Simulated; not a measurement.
What each rung costs, and what it gives

Saddle point of CH₂BrClF (charge -1), closed shell ([CH₂BrF ([F][CH2][Br]) + Cl]⁻ → [CH₂ClF ([F][CH2][Cl]) + Br]⁻; bonds formed: C2–Cl4; bonds broken: Br1–C2), PBE0-D4/def2-TZVPD structure:

```xyz
6
angstrom
Br -0.9387 -2.2618 0.0762
C -0.0011 -0.0042 -0.0688
F 0.0635 0.1210 -1.3688
Cl 0.8884 2.1542 0.5089
H 0.8720 -0.3687 0.4349
H -0.8841 0.3596 0.4177
```

Barriers are electronic and count from the start structure reached by relaxing down the imaginary mode.

Program: an electronic-structure code. Basis: as named in each row. Cores are frozen in the correlated methods. Filled d shells of the heavier atoms are correlated. The def2 sets are not built for correlating such inner shells, so the correlated values are less sure here. B3LYP uses VWN-RPA correlation. Extrapolation: Hartree–Fock as exp(−7.88 √X), correlation as X^−2.97.

Times are rough, for one single point on 4 threads of a shared host (Oxide Virtual Turin-like).

The estimate by CCSD(T) at an estimated basis limit (MP2 extrapolated from triple and quadruple zeta, plus CCSD(T) − MP2 in triple zeta) is 47.7 kJ/mol.

```tsv
method	basis	time (s)	barrier (kJ/mol)	method less estimate
HF	STO-3G	under 1	129.3	81.6
PBE-D4	STO-3G	under 1	5.7	-42.0
SPW92	def2-SVP	under 1	-7.6	-55.3
PBE-D4	def2-SVP	under 1	-3.8	-51.6
PBE0-D4	def2-SVP	under 1	10.6	-37.1
B3LYP-D4	6-31G	under 1	12.0	-35.7
SPW92	def2-TZVPPD	under 1	15.0	-32.7
BLYP-D4	def2-TZVPPD	1	14.5	-33.2
PBE-D4	def2-TZVPPD	1	18.8	-28.9
wB97M-V	def2-SVP	2	18.4	-29.4
CCSD(T)	def2-SVP	2	28.1	-19.6
PBE0-D4	def2-TZVPPD	2	33.4	-14.3
BHLYP-D4	def2-TZVPPD	2	41.4	-6.3
r2SCAN-D4	def2-TZVPPD	2	19.9	-27.9
B3LYP-D4	def2-TZVPPD	2	27.2	-20.6
RPA on PBE	def2-TZVPPD	3	41.9	-5.8
r2SCAN0-D4	def2-TZVPPD	3	32.6	-15.2
CAM-B3LYP-D4	def2-TZVPPD	3	41.9	-5.8
B2PLYP	def2-TZVPPD	3	36.8	-10.9
wB97M-V	def2-TZVPPD	3	44.4	-3.3
wB97X-V	def2-TZVPPD	4	50.3	2.6
PBE-QIDH	def2-TZVPPD	4	46.4	-1.4
B97M-V	def2-TZVPPD	4	33.3	-14.5
MP2	def2-QZVPPD	10	53.5	5.8
CCSD(T)	def2-TZVPPD	27	49.9	2.2
```

All methods are single points on the PBE0-D4 structures; a negative value means that the method puts the saddle structure below the start.

The T1 diagnostic stays at or below 0.015.

Labels in which every atom is bracketed show which atoms are joined, not bond orders.
